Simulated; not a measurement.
Values are calculated unless marked as measured or tabulated.
Task: Species: the seaborgium ion Sg2+. Configuration: [Rn] 5f14 6d3 7s1 (the NIST ground configuration). Level of theory: scalar-relativistic Kohn-Sham, PBEsol, spin-unpolarised, spherical densities, finite nucleus; Fermi nuclear charge, rms radius 5.97 fm (estimated from 0.836 A^(1/3) + 0.57 fm) (a radial shooting solver on a logarithmic mesh with Libxc functionals). Some entries of the table are withheld. Estimate them.

orbital  occ.  eigenvalue (eV)  <r^2> (bohr^2)  <1/r> (bohr^-1)
1s          2              (1)       0.0001703            163.1
2s          2        -32853.04        0.002494            38.55
2p          6        -25617.42        0.002455            29.09
3s          2        -8673.703         0.01610              (2)
3p          6        -6725.334         0.01854            11.35
3d         10        -5397.808         0.01569            10.31
4s          2        -2405.372         0.07231            6.107
4p          6        -1773.129         0.08877            5.114
4d         10        -1267.357         0.09573            4.596
4f         14        -776.1331         0.08821            4.250
5s          2        -597.0052             (3)            2.866
5p          6        -390.1160          0.3767            2.390
5d         10        -211.3908          0.4965            2.023
6s          2        -108.8293             (4)            1.245
6p          6         -58.3963           2.081           0.9547
5f         14         -47.9143          0.8791            1.522
7s          1         -21.8081             (5)              (6)
6d          3         -20.2162           4.857           0.6179

Result: 
(1) 1s eigenvalue (eV): -165667.7
(2) 3s <1/r> (bohr^-1): 13.93
(3) 5s <r^2> (bohr^2): 0.2860
(4) 6s <r^2> (bohr^2): 1.300
(5) 7s <r^2> (bohr^2): 7.855
(6) 7s <1/r> (bohr^-1): 0.4748

Time and hardware: the run behind this took 0.17 s of wall time on one thread (processor not recorded).
